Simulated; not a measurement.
All-electron atom: Og in [Rn] 5f14 6d8 7s2 7p6 6f2 (a chosen configuration; the ground configuration is not known). Method: scalar-relativistic Kohn-Sham, BLYP, spin-polarised, spherical densities, point nucleus; open shells are filled with parallel spins first (spin-orbit coupling, left out, can overturn this in heavy ions); computed with a radial shooting solver on a logarithmic mesh with Libxc functionals.

Normalised radial functions P(r) = r R(r), r in bohr:

```
   r/bohr * 7s up, o 7p up, + 7p down (the largest magnitude, 0.926, reaches the edge; | marks zero, & curves that meet)
0.0008759                             &  *
 0.001256                             &  *
   0.0018                             &  *
 0.002579                             &  *
 0.003697                             |& *
 0.005299                             |&*
 0.007595                             |*&
  0.01089                            *| &
   0.0156                          *  |  &
  0.02237                         *   |  &
  0.03206                           * | &
  0.04595                            &| *
  0.06586                         &   |     *
   0.0944                          &  | *
   0.1353                       *     | &
   0.1939                        *    |     &
    0.278                           & |       *
   0.3984                     &       |     *
   0.5711                *            | &
   0.8186                     *       |           &
    1.173                             &                 *
    1.682          o+                 |                          *
     2.41        &                    |              *
    3.455                 &           |  *
    4.952                          &  *
    7.098                             &
    10.17                             &
    14.58                             &
     20.9                             &
    29.96                             &
```

7s up: eigenvalue -41.235 eV, 6 radial nodes at r = 0.00852, 0.0392, 0.104, 0.224, 0.449, 0.924 bohr, <r> = 1.69 bohr, 90 % of the charge inside 2.39 bohr. 7p up: eigenvalue -15.900 eV, 5 radial nodes at r = 0.0420, 0.119, 0.262, 0.539, 1.17 bohr, <r> = 2.38 bohr, 90 % of the charge inside 3.43 bohr. 7p down: eigenvalue -15.356 eV, 5 radial nodes at r = 0.0420, 0.119, 0.262, 0.539, 1.17 bohr, <r> = 2.40 bohr, 90 % of the charge inside 3.46 bohr.

Timing: the run behind this took 0.84 s of wall time on one thread (processor not recorded).
